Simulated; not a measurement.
No32+, 70 electrons, occupied as [Xe] 4f14 5d2 (the NIST ground configuration). Calculated with a radial shooting solver on a logarithmic mesh with Libxc functionals: scalar-relativistic Kohn-Sham, LB94 model potential, spin-polarised, spherical densities, finite nucleus; open shells are filled with parallel spins first (spin-orbit coupling, left out, can overturn this in heavy ions); Fermi nuclear charge, rms radius 5.9 fm (estimated from 0.836 A^(1/3) + 0.57 fm).

Normalised radial functions P(r) = r R(r), r in bohr:

r,5s up,5d up,5d down
0.001921,0.3151,0.0003,0.0003
0.002521,0.3454,0.0007,0.0007
0.003309,0.3657,0.0013,0.0013
0.004378,0.3676,0.0027,0.0027
0.005747,0.3401,0.0055,0.0055
0.007543,0.2714,0.0109,0.0110
0.009901,0.1509,0.0215,0.0216
0.013,-0.0236,0.0415,0.0417
0.01706,-0.2352,0.0779,0.0782
0.02239,-0.4354,0.1406,0.1411
0.02939,-0.5387,0.2406,0.2415
0.03858,-0.4420,0.3823,0.3838
0.05063,-0.0912,0.5474,0.5494
0.06646,0.4114,0.6717,0.6742
0.08724,0.7470,0.6378,0.6402
0.1145,0.5304,0.3236,0.3248
0.1503,-0.2696,-0.2614,-0.2623
0.1973,-1.0011,-0.8250,-0.8280
0.259,-0.7710,-0.8730,-0.8761
0.3426,0.5044,-0.1139,-0.1143
0.4497,1.5932,0.9749,0.9780
0.5903,1.5611,1.5385,1.5398
0.7748,0.7929,1.2038,1.2007
1.017,0.2043,0.5094,0.5071
1.335,0.0232,0.1057,0.1053
1.752,0.0009,0.0090,0.0090
2.3,0.0000,0.0002,0.0002

5s up: eigenvalue -1371.5 eV, 4 radial nodes at r = 0.0126, 0.0533, 0.139, 0.311 bohr, <r> = 0.518 bohr, 90 % of the charge inside 0.723 bohr. 5d up: eigenvalue -1002.3 eV, 2 radial nodes at r = 0.134, 0.353 bohr, <r> = 0.616 bohr, 90 % of the charge inside 0.871 bohr. 5d down (empty): eigenvalue -1001.4 eV, 2 radial nodes at r = 0.134, 0.353 bohr, <r> = 0.615 bohr, 90 % of the charge inside 0.869 bohr.

Cost: the run behind this took 0.42 s of wall time on one thread (processor not recorded).
